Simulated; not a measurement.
Results of a calculation; reference values are marked as such.
Ac V, configuration [Xe] 4f14 5d10 6p5 7s2 (not the ground configuration). Code: a radial shooting solver on a logarithmic mesh with Libxc functionals. Model: Dirac Kohn-Sham, XLYP, spin-unpolarised, spherical densities, point nucleus; open shells are shared between the two j in proportion to 2j + 1. Some entries of the table are withheld. Estimate them.

| orbital | occ. | eigenvalue (hartree) | r(max) (bohr) |
|---|---|---|---|
| 1s1/2 | 2 | -3930.547 | 0.008600 |
| 2s1/2 | 2 | -726.2696 | 0.05100 |
| 2p1/2 | 2 | -699.4793 | 0.03671 |
| 2p3/2 | 4 | -579.9475 | 0.04526 |
| 3s1/2 | 2 | -182.3927 | 0.1437 |
| 3p1/2 | 2 | -170.2638 | 0.1334 |
| 3p3/2 | 4 | -142.9685 | 0.1504 |
| 3d3/2 | 4 | -123.5890 | 0.1160 |
| 3d5/2 | 6 | -117.9612 | 0.1206 |
| 4s1/2 | 2 | -46.63373 | 0.3208 |
| 4p1/2 | 2 | -41.23394 | (1) |
| 4p3/2 | 4 | -34.23993 | (2) |
| 4d3/2 | 4 | -25.58879 | 0.3392 |
| 4d5/2 | 6 | -24.29292 | 0.3490 |
| 4f5/2 | 6 | -12.95605 | (3) |
| 4f7/2 | 8 | -12.62956 | (4) |
| 5s1/2 | 2 | -11.36547 | (5) |
| 5p1/2 | 2 | -9.33199 | (6) |
| 5p3/2 | 4 | -7.75348 | (7) |
| 5d3/2 | 4 | -4.78476 | 0.8416 |
| 5d5/2 | 6 | -4.55298 | 0.8657 |
| 6p1/2 | 1.66667 | -2.43414 | (8) |
| 6p3/2 | 3.33333 | -2.12326 | (9) |
| 7s1/2 | 2 | -1.18087 | 2.961 |

Answer. 
(1) 4p1/2 r(max) (bohr): 0.3171
(2) 4p3/2 r(max) (bohr): 0.3507
(3) 4f5/2 r(max) (bohr): 0.2998
(4) 4f7/2 r(max) (bohr): 0.3042
(5) 5s1/2 r(max) (bohr): 0.6744
(6) 5p1/2 r(max) (bohr): 0.6971
(7) 5p3/2 r(max) (bohr): 0.7690
(8) 6p1/2 r(max) (bohr): 1.553
(9) 6p3/2 r(max) (bohr): 1.715

Run time: the calculation behind this took 0.2 s of wall time on one thread (processor not recorded).
